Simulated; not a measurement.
Reactions of CH2BNO, SMILES `BOC#N`.

Calculated with an electronic-structure code (gas phase, PBE0-D4/def2-TZVP geometries, no zero-point term in ΔE). CCSD(T)/CBS adds triple-zeta CCSD(T) − MP2 to the extrapolated MP2 energy (def2 sets, frozen cores). This one scheme is used for every species. Functionals use def2-TZVPP. For Br outer-core shells are correlated without core-valence functions, which leaves a few kJ/mol of doubt a bond. Scalar relativity is left out up to krypton. Each species was taken in one conformer, which may not be the lowest.

```tsv
reaction	r2SCAN-D4 (kJ/mol)	PBE-D4 (kJ/mol)	CCSD(T)/CBS(def2) (kJ/mol)
`BOC#N` + `OB(S)Cl` → `BSB(O)Cl` + `N#CO`	46	40	51
`BOC#N` + orthosilicic acid → `BO[Si](O)(O)O` + `N#CO`	-7	-7	-3
`BOC#N` + `OC(O)O` → `BOC(O)O` + `N#CO`	-16	-18	-12
`BOC#N` + `OC[SiH2]Br` → `BOC[SiH2]Br` + `N#CO`	-24	-26	-22
`BOC#N` + `N[SiH](F)F` → `BN[SiH](F)F` + `N#CO`	-11	-15	-7
`BOC#N` + `N[SiH2]P` → `B[SiH](N)P` + `N#CO`	116	99	136
```

Largest T1 diagnostic: 0.016, for `BOC#N`.

Wall-clock times of runs on species here: PBE0-D4/def2-TZVP vibrational analysis (12 runs), 22 s to 4.1 min each. They ran on 2 to 4 threads of various AMD EPYC, Arm Neoverse and Intel Xeon processors (where recorded). Some shared hosts; development build.
